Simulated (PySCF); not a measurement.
## Structure revision by computed shifts

A compound C₉H₁₅B gives the data below (simulated from a calculation) and was assigned the structure `C1B2C[C@H]3C[C@@H]1C[C@@H](C2)C3`.

¹³C{¹H} NMR (computed): δ 7.2 (CH2, 6C), 3.5 (CH, 3C).

¹H NMR (400 MHz, computed): δ 0.72 (m, 6H), 0.72 (m, 6H), -0.36 (m, 3H).

One averaged value for each set of equivalent atoms, isolated molecule, non-relativistic, single conformer. CAM-B3LYP/pcSseg-1 with gauge-including orbitals; PBE0-D3(BJ)/def2-SVP geometry; PySCF 2.14.0 with density-fitted response routines.

Chemical shifts δ = σref − σ; TMS for ¹H and ¹³C, all at this level.

Question: Compare with the shifts computed for the proposed structure, pairing carbons in order of shift.

Answer: Numbering as in the mapped SMILES `[CH2:1]1[B:2]2[CH2:3][C@H:4]3[CH2:5][C@@H:6]1[CH2:7][C@@H:8]([CH2:9]2)[CH2:10]3`. Each H is labelled by its parent atom.

```
atom  computed for proposal  given list  difference
  C4                   47.2         7.2       +40.0
  C6                   47.2         7.2       +40.0
  C8                   47.2         7.2       +40.0
  C1                   41.4         7.2       +34.2
  C3                   41.4         7.2       +34.2
  C9                   41.4         7.2       +34.2
  C5                   41.1         3.5       +37.6
  C7                   41.1         3.5       +37.6
 C10                   41.1         3.5       +37.6
```

The rms difference is 37.3 ppm and the largest +40.0 ppm at C4 (sp3 CH in a ring). The proposal also would give 3 carbon signals, not 2. The carbon types in order of shift don't match either: CH, CH, CH, CH2, CH2, CH2, CH2, CH2, CH2 for the proposal against CH2, CH2, CH2, CH2, CH2, CH2, CH, CH, CH in the data. The proposal doesn't fit.

Question: Which isomer fits?

Answer: `C1(B(C2CC2)C2CC2)CC1`.

δC 7.2, 3.5: three-membered-ring carbon; carbons of three-membered rings are unusually shielded. δH 0.72, 0.72, -0.36: hydrogen on a three-membered-ring carbon; cyclopropane-type protons are shielded by the ring.

The shifts were computed for this structure.

A carbon bonded to boron is broadened by the quadrupolar boron nucleus and is often missing from a measured spectrum. Shifts are as computed, not scaled to solution data. Of 1211 compounds with measured shifts, 218 miss one by over three times the rms of a fit or turn the order of signals round; such compounds aren't used in these exercises. Multiplicities follow the n + 1 count of equivalent neighbours, as no J values were calculated; m marks all less simple cases, F and P coupling included.

Cost: of two timed runs behind this (CAM-B3LYP/pcSseg-1 NMR shielding; inputs of 25 atoms), the shorter needed 68 s of wall time and the longer 87 s, on one thread of Arm Neoverse V1 or Arm Neoverse V2. The hosts were shared, so the times are rough.
